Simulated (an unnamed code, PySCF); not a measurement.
Gas-phase reaction in SMILES: C1CS1 -> [CH]1CS1 + H atom (the C-H bond at the site shown breaks; other sites are not compared here)
Geometries: B3LYP-D3(BJ)/def2-TZVP minima from the unnamed code.

Property: bond dissociation energy (0 K, with B3LYP-D3(BJ) harmonic zero-point energies from PySCF), in kcal/mol. Valence correlation only, unless marked. Open shells are spin-unrestricted. Spin-orbit coupling is left out. Non-relativistic. CBS marks a two-point X^-3 extrapolation of the correlation energy; Hartree-Fock from the larger set. The bracket is a focal-point correction in the basis named.

```
level                         program  bond dissociation energy (kcal/mol)
---------------------  --------------  -----------------------------------
HF/aug-cc-pV(D+d)Z            unnamed                                 77.9
RI-HF/aug-cc-pV(T+d)Z         unnamed                                 78.2
SVWN5/def2-TZVPD              unnamed                                104.7
PBE-D4/def2-TZVPD     unnamed + dftd4                                 94.5
```

**Question.** Predict the RI-MP2/CBS(cc-pV(T+d)Z,cc-pV(Q+d)Z)+[CCSD(T)-MP2]/cc-pV(T+d)Z result (unnamed code).

**Answer.** 101.0 kcal/mol
